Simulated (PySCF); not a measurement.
Distorted geometries of [Ra(H2CO)]2+

[Ra(H2CO)]2+ (singlet). PySCF 2.14.0, RKS BP86, Ra CRENBL with ECP78, O def2-SVP, C def2-SVP, H def2-SVP; non-relativistic Hamiltonian with scalar-relativistic core potentials where named; density fitting; no spin-orbit coupling. Relaxed geometry:

```xyz
5

Ra    0.0000    0.0000   -0.2316
O     0.0000    0.0000    2.3735
C     0.0000    0.0000    3.6123
H     0.9605    0.0000    4.1853
H    -0.9605    0.0000    4.1853
```

Problem. Order these distorted geometries by energy above the relaxed one, lowest first.
A.
```xyz
5

Ra    0.1177    0.0316   -0.4170
O    -0.0251    0.1349    2.5355
C    -0.0764   -0.0103    3.2919
H     1.0705   -0.1995    4.2456
H    -1.0867    0.0433    4.4687
```
B.
```xyz
5

Ra   -0.0533    0.0120   -0.2487
O     0.0597   -0.0185    2.3914
C     0.0351   -0.0159    3.6360
H     0.9296    0.0291    4.1970
H    -0.9711   -0.0067    4.1490
```
C.
```xyz
5

Ra    0.1031   -0.0078   -0.1662
O    -0.1154   -0.0521    2.4031
C    -0.0018   -0.0537    3.6848
H     1.0463    0.0359    4.0928
H    -1.0323    0.0776    4.1103
```

Solution. B (0.08 eV), C (0.34 eV), A (27.62 eV).

Problem. Which forces (eV/Å) act in the one that lies 0.34 eV up?

Solution. 
```
Ra  -0.03 -0.02 -0.09
O    0.89 -0.37  2.01
C   -0.93  1.16 -3.75
H   -0.68 -0.38  0.56
H    0.76 -0.39  1.26
```
Forces carry noise of the integration grid, about 0.01 to 0.03 eV/Å.

Run times: 4 timed runs behind this (inputs of 5 atoms) needed 1.6 to 11 s of wall time each, on 2 threads of Intel Xeon Platinum 8488C (Sapphire Rapids). The hosts were shared, so the times are rough.
